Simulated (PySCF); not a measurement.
## A computed series M(OCH3)3(H2O)

Computed with PySCF 2.14.0, PBE0, def2-SVP on the ligands, density fitting, scalar-relativistic core potentials, no spin-orbit coupling, vacuum. Each member is relaxed from one template within its symmetry. Distances are means of the shortest metal–ligand contacts, charges and spins Mulliken's; removal energies are rigid, with the ligand's formal charge and no counterpoise, so too large; for an anion taken off a cation in vacuum most of it is the attraction of opposite charges, and multiply charged cations can part far more cheaply with an electron moved from ligand to metal. lcecp potentials hold a fixed number of 4f electrons in the core, out of states, spins and gaps.

Question: Order these by the M–OCH3 distance, lowest first.
A. Dy, lcecp-1-SVP with ECP55
B. Tm, lcecp-1-SVP with ECP58
C. Ce, lcecp-1-SVP with ECP47
D. Y, def2-SVP with ECP28
E. Nd, lcecp-1-SVP with ECP49

Answer: B (2.034), D (2.052), A (2.068), E (2.131), C (2.177).

Question: What else do they give?

Answer: 
| metal | basis on the metal | point group | M–OCH3 (Å) | M–H2O (Å) | charge on M (e) | dipole (D) | removal of one OCH3 (eV) | unstable modes (below −25 cm⁻¹) |
| --- | --- | --- | --- | --- | --- | --- | --- | --- |
| Y | def2-SVP with ECP28 | Cs | 2.052 | 2.400 | 1.00 | 3.25 | 9.72 | not given |
| Ce | lcecp-1-SVP with ECP47 | Cs | 2.177 | 2.599 | 1.24 | 5.48 | 8.90 | 4 (soft) |
| Nd | lcecp-1-SVP with ECP49 | Cs | 2.131 | 2.535 | 1.14 | 5.41 | 9.05 | 3 (soft) |
| Dy | lcecp-1-SVP with ECP55 | Cs | 2.068 | 2.439 | 1.11 | 4.85 | 9.45 | 1 (soft) |
| Tm | lcecp-1-SVP with ECP58 | Cs | 2.034 | 2.394 | 1.08 | 4.45 | 9.67 | not given |

From Ce to Tm the M–OCH3 distance shrinks by 0.14 Å, the lanthanide contraction, and the energy to remove one OCH3 rises by 0.76 eV.

Members with unstable modes aren't minima as they stand: saddle points kept by symmetry or, where the modes are soft, flat surfaces and noise. Moved off a saddle point of the template and relaxed again: Y. One start shape was tried for each, so a minimum needn't be the lowest isomer.

Cost: 18 timed runs behind this (inputs of 19 atoms) took 2.7 s to 17 min of wall time each (median 17 s), on 4 threads of various Arm Neoverse and Intel Xeon processors. The hosts were shared with other jobs.
